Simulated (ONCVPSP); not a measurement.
## PBEsol ONCV dataset for Be (Z = 4), non-relativistic all-electron reference.

The input file (ONCVPSP 4.0.1):

```
# ATOM AND REFERENCE CONFIGURATION
# atsym  z   nc   nv     iexc    psfile
  Be 4.00    0    2  -116133      upf
#
#   n    l    f
    1    0    2.00
    2    0    2.00
#
# PSEUDOPOTENTIAL AND OPTIMIZATION
# lmax
    2
#
#   l,   rc,      ep,       ncon, nbas, qcut
    0    0.80    0.00    4    8   12.50
    1    0.85    0.03    3    7   10.30
    2    0.60    0.18    5    8   13.60
#
# LOCAL POTENTIAL
# lloc, lpopt,  rc(5),   dvloc0
    4    5    0.50    1.00
#
# VANDERBILT-KLEINMAN-BYLANDER PROJECTORs
# l, nproj, debl
    0    2    1.70
    1    2    0.50
    2    1    1.00
#
# MODEL CORE CHARGE
# icmod, fcfact, rcfact
    0    0.00    0.00
#
# LOG DERIVATIVE ANALYSIS
# epsh1, epsh2, depsh
   -5.00    5.00    0.04
#
# OUTPUT GRID
# rlmax, drl
    6.00    0.01
#
# TEST CONFIGURATIONS
# ncnf
    4
# nvcnf
#   n    l    f
    2
    1    0    2.00
    2    0    1.00
#
    2
    1    0    2.00
    2    0    0.00
#
    2
    1    0    2.00
    2    0    1.50
#
    3
    1    0    2.00
    2    0    0.00
    2    1    1.00
#
```

Command:

```bash
oncvpspnr.x < Be.dat > Be.out
```

Resulting log (shortened: citation, most of the input echo, consistency checks and plot data are left out):

```
ONCVPSP  (Optimized Norm-Conservinng Vanderbilt PSeudopotential)
scalar-relativistic version 4.0.1

#   n    l    f        energy (Ha)
    1    0    2.00    -3.8747367E+00
    2    0    2.00    -2.0367931E-01

Reference configufation results
  iterations    22
  all-electron total energy (Ha)   -1.45322999D+01

Begin loop to  construct optimized pseudo wave functions
and semi-local pseudopoentials for all angular momenta

Calculating optimized projector #   1

 for l=   0

    Fraction of norm inside rc  0.917746
    Optimizing pswf for qcut=  12.51 a_B^-1,  ecut=  78.23 Ha
    Residual kinetic energy error=  2.48D-04 Ha

    Energy error per electron        Cutoff
         Ha          eV             Ha
         0.01000     0.27211       56.84
         0.00100     0.02721       69.76
         0.00010     0.00272      133.93
         0.00001     0.00027      277.53

Calculating optimized projector #   2

 for l=   0

    Fraction of norm inside rc  0.021277
    Optimizing pswf for qcut=  12.51 a_B^-1,  ecut=  78.23 Ha
    Residual kinetic energy error=  4.80D-05 Ha

    Energy error per electron        Cutoff
         Ha          eV             Ha
         0.01000     0.27211       37.61
         0.00100     0.02721       57.35
         0.00010     0.00272       73.51
         0.00001     0.00027      123.96

   Wellstate for l =  1  n =  2
     eigenvalue =   0.0300
     asymptotic potential =   0.5300
     half-point radius =  3.8609

   Wellstate for l =  1  n =  3
     eigenvalue =   0.5300
     asymptotic potential =   1.0300
     half-point radius =  5.1914

Calculating optimized projector #   1

 for l=   1

    Fraction of norm inside rc  0.048691
    Optimizing pswf for qcut=  10.31 a_B^-1,  ecut=  53.14 Ha
    Residual kinetic energy error=  7.89D-06 Ha

    Energy error per electron        Cutoff
         Ha          eV             Ha
         0.01000     0.27211       10.66
         0.00100     0.02721       23.92
         0.00010     0.00272       36.79
         0.00001     0.00027       50.96

Calculating optimized projector #   2

 for l=   1

    Fraction of norm inside rc  0.043160
    Optimizing pswf for qcut=  10.31 a_B^-1,  ecut=  53.14 Ha
    Residual kinetic energy error=  7.35D-06 Ha

    Energy error per electron        Cutoff
         Ha          eV             Ha
         0.01000     0.27211       11.03
         0.00100     0.02721       24.44
         0.00010     0.00272       37.67
         0.00001     0.00027       50.96

   Wellstate for l =  2  n =  3
     eigenvalue =   0.1800
     asymptotic potential =   0.6800
     half-point radius = 10.2279

Calculating optimized projector #   1

 for l=   2

    Fraction of norm inside rc  0.000016
    Optimizing pswf for qcut=  13.61 a_B^-1,  ecut=  92.65 Ha
    Residual kinetic energy error=  7.77D-09 Ha

    Energy error per electron        Cutoff
         Ha          eV             Ha
         0.01000     0.27211        0.90
         0.00100     0.02721        1.98
         0.00010     0.00272        4.76
         0.00001     0.00027       12.35

Construct Vanderbilt / Kleinmman-Bylander projectors

B matrix Hermiticity error, ll=   0
   1   2   -1.2567E-08

  Orthonormal projector coefficients -8.7392E+00 -2.9205E+00

B matrix Hermiticity error, ll=   1
   1   2    1.8603E-09

  Orthonormal projector coefficients -2.0577E+01 -9.0823E-01

Pseudoatom total energy  -14.263890

Diagnostic tests using Vanderbilt-Kleinman-Bylander pseudopotentials
  1 or more projectors used as specified by nproj input data

   l    rcore       rmatch      e in        delta e   norm test  slope test

   0   0.8037126   0.8281151  -3.8747367  -0.0000008   0.9999997   0.9999996
   0   0.8037126   0.8281151  -0.2036793   0.0000000   1.0000000   1.0000000

   1   0.8532584   0.8791652   0.0300000  -0.0001118   1.0000113   1.0000113
   1   0.8532584   0.8791652   0.5300000  -0.0001230   1.0000110   1.0000110

   2   0.6031116   0.6214234   0.1800000   0.0000000   1.0000000   1.0000000

 Testing for bound ghosts
   n   l    E NL Schr. Eq   E Basis Diag.   E Cutoff

   1   0       -3.874737       -3.874409    406.83
   2   0       -0.203679        0.539848    406.83

   2   1       -0.072375        0.452659    301.68

 Testing for highly-localized positive-energy ghosts
       l    <radius>/rc     E Basis Diag.   E Cutoff

Test configuration 0

   n   l     f        eae           eps        diff
   1   0  2.0000   -3.87473666   -3.87473742   -7.53D-07
   2   0  2.0000   -0.20367931   -0.20367931    0.00D+00

    Total energies and differences
      AE_ref= -1.45322999D+01  AE_tst= -1.45322999D+01  dif=  0.00D+00
      PS_ref= -1.42638900D+01  PS_tst= -1.42638900D+01  dif= -1.24D-14
      PSP excitation error=  1.24D-14

Test configuration 1

   n   l     f        eae           eps        diff
   1   0  2.0000   -4.29790177   -4.29622337    1.68D-03
   2   0  1.0000   -0.49885453   -0.49880241    5.21D-05

    Total energies and differences
      AE_ref= -1.45322999D+01  AE_tst= -1.41847925D+01  dif=  3.48D-01
      PS_ref= -1.42638900D+01  PS_tst= -1.39164006D+01  dif=  3.47D-01
      PSP excitation error=  1.80D-05

Test configuration 2

   n   l     f        eae           eps        diff
   1   0  2.0000   -4.82773118   -4.82275025    4.98D-03

    Total energies and differences
      AE_ref= -1.45322999D+01  AE_tst= -1.35335076D+01  dif=  9.99D-01
      PS_ref= -1.42638900D+01  PS_tst= -1.32652472D+01  dif=  9.99D-01
      PSP excitation error=  1.49D-04

Test configuration 3

   n   l     f        eae           eps        diff
   1   0  2.0000   -4.07129146   -4.07064317    6.48D-04
   2   0  1.5000   -0.34560738   -0.34559335    1.40D-05

    Total energies and differences
      AE_ref= -1.45322999D+01  AE_tst= -1.43955665D+01  dif=  1.37D-01
      PS_ref= -1.42638900D+01  PS_tst= -1.41271594D+01  dif=  1.37D-01
      PSP excitation error=  2.75D-06

Test configuration 4

   n   l     f        eae           eps        diff
   1   0  2.0000   -4.31851715   -4.31305059    5.47D-03
   2   1  1.0000   -0.35869645   -0.35869588    5.71D-07

    Total energies and differences
      AE_ref= -1.45322999D+01  AE_tst= -1.40413239D+01  dif=  4.91D-01
      PS_ref= -1.42638900D+01  PS_tst= -1.37730892D+01  dif=  4.91D-01
      PSP excitation error=  1.75D-04
```

oncvpspnr.x prints “scalar-relativistic version” in its banner although the run is non-relativistic.

The run took about 2.4 s on one core of a shared server CPU.
